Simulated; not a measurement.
Basis sets compared for W(CH)(OH)3 (CH4O3W). Total charge 0; singlet. Geometry PBE0-D4/def2-SVP. The program on 4 threads of Intel Xeon 6975P-C on a shared host; times are rough, and most runs start from earlier orbitals.

```
atom   x (Å)   y (Å)   z (Å)
  W1   0.119  -0.078  -0.343
  C2  -0.441   0.289   1.269
  H3  -0.791   0.518   2.279
  O4  -0.727   1.181  -1.478
  H5  -1.334   1.866  -1.183
  O6  -0.425  -1.860  -0.681
  H7  -0.909  -2.414  -0.062
  O8   2.002   0.123  -0.290
  H9   2.506   0.377   0.489
```

In the def2 sets W takes a core potential; there is no spin–orbit coupling. The restricted singlet is unstable towards broken spin symmetry in Hartree–Fock (as tested in another run); at PBE-D4/def2-SVP, PBE-D4/def2-TZVPD, r2SCAN-D4/def2-TZVP, r2SCAN-D4/def2-TZVPD and others this wasn't settled.

```csv
level,functions,energy (Eh),HOMO (eV),LUMO (eV),wall time
PBE-D4/def2-SVP,108,-332.9314,-5.69,-1.13,0.5 s
PBE-D4/def2-TZVP,188,-333.2697,-5.73,-1.30,0.85 s
r2SCAN-D4/def2-TZVP,188,-333.4099,-5.97,-1.15,1.4 s
PBE0-D4/def2-SVP,108,-332.8590,-6.99,-0.33,0.65 s
PBE0-D4/def2-TZVP (with forces),188,-333.1982,-6.97,-0.45,1.7 s
```

(1) Estimate the rows for PBE-D4/def2-TZVPD, r2SCAN-D4/def2-TZVPD, PBE0-D4/def2-TZVPD.

## Answers

(1) 
| level | functions | energy (Eh) | HOMO (eV) | LUMO (eV) | wall time |
| --- | --- | --- | --- | --- | --- |
| PBE-D4/def2-TZVPD | 236 | -333.2743 | -5.80 | -1.43 | 1.4 s |
| r2SCAN-D4/def2-TZVPD | 236 | -333.4134 | -6.00 | -1.24 | 1.9 s |
| PBE0-D4/def2-TZVPD | 236 | -333.2022 | -7.01 | -0.60 | 1.6 s |
